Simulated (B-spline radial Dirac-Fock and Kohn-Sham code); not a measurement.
## Form factor and incoherent scattering function of Pu⁷¹⁺

System: the Pu⁷¹⁺ ion, [Ar] 3d5.

Input of the calculation (task.json; shells as n, l, electrons):

```json
{"items": [{
  "Z": 94,
  "q": 71,
  "cfg": [[1, 0, 2], [2, 0, 2], [2, 1, 6], [3, 0, 2], [3, 1, 6], [3, 2, 5]],
  "A": 244,
  "rrms": 5.8948,
  "do": ["scatter"],
  "s": [0.0, 0.05, 0.1, 0.15, 0.2, 0.25, 0.3, 0.35, 0.4, 0.45, 0.5, 0.6, 0.7, 0.8, 0.9, 1.0, 1.1, 1.2, 1.4, 1.6, 1.8, 2.0, 2.5, 3.0, 3.5, 4.0, 5.0, 6.0],
  "pz": [0, 0.1, 0.2, 0.3, 0.4, 0.5, 0.6, 0.8, 1.0, 1.2, 1.4, 1.6, 1.8, 2.0, 2.5, 3.0, 4.0, 5.0, 7.0, 10.0, 15.0, 20.0, 30.0, 40.0, 60.0, 100.0],
  "hv_scatter": [5000, 8047.8, 10000, 20000, 30000, 100000, 200000, 1000000]
}]}
```

Launch: `python xray_run.py task.json out`

Method: Dirac-Fock densities. Computed with an atomic code on a B-spline grid. f₀ is the Fourier transform of the spherical electron density, S the Waller-Hartree incoherent function, and s = sin θ/λ. The electron scattering factor follows from the Mott-Bethe formula f_e = 0.023934 Å⁻¹·(Z − f₀)/s².

```tsv
s (Å⁻¹)	f₀	S	f_e (Å)
0	23.000	0.000	–
0.05	22.995	0.005	679.778
0.1	22.978	0.021	169.984
0.15	22.951	0.046	75.577
0.2	22.912	0.082	42.535
0.25	22.863	0.128	27.241
0.3	22.804	0.184	18.933
0.35	22.734	0.250	13.924
0.4	22.653	0.325	10.673
0.45	22.562	0.410	8.443
0.5	22.461	0.504	6.849
0.6	22.229	0.718	4.772
0.7	21.960	0.966	3.519
0.8	21.655	1.244	2.705
0.9	21.317	1.551	2.148
1	20.949	1.883	1.748
1.1	20.552	2.236	1.453
1.2	20.130	2.609	1.228
1.4	19.223	3.399	0.913
1.6	18.251	4.229	0.708
1.8	17.240	5.077	0.567
2	16.211	5.924	0.465
2.5	13.697	7.954	0.308
3	11.455	9.761	0.220
3.5	9.618	11.306	0.165
4	8.206	12.608	0.128
5	6.419	14.637	0.084
6	5.444	16.140	0.059
```

f₀ starts at the number of electrons, 23, and has fallen to half at s ≈ 2.99 Å⁻¹. The sum of ⟨r²⟩ over the electrons is 0.2976 bohr². For an ion f_e diverges as s goes to zero, because of the net charge.
